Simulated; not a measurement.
An input meant for SbH₂Br (charge 0, singlet).

```yaml
crystal:
  periodic: [false, false, false]
  atoms:
    - {symbol: Sb, position_ang: [0.075478, 0.141611, 0.813566]}
    - {symbol: H, position_ang: [1.505192, 0.154649, -0.130867]}
    - {symbol: H, position_ang: [-0.566789, 1.400429, -0.155492]}
    - {symbol: Br, position_ang: [-1.013881, -1.696689, -0.527207]}
basis:
  gaussian: {orbitals: STO-3G}
magnetization: {spin_polarized: true, initial_magnetization: 1}
hamiltonian: {xc: {name: wB97}}
scf: {omitted_lower_state_checks: [starts]}
output: {forces: true}
```

```sh
$ dft run in.yaml --threads 4 --pin off --events-out ev --progress --plain --max-ram 3916MiB
```

Output, abridged:

```
Error: a molecule whose nuclei and cores have a total charge of 88 cannot have a net charge of 0 together with 1 unpaired electrons
```

Task: Something in this input is off. What?

Result: The number of unpaired electrons doesn't fit the electron count. The input was rejected before any iteration.

Time and hardware: the run behind this (4 atoms in its input) lasted 0.05 s of wall time on 4 threads of Arm Neoverse V1. The host was shared, and the program was a development build.
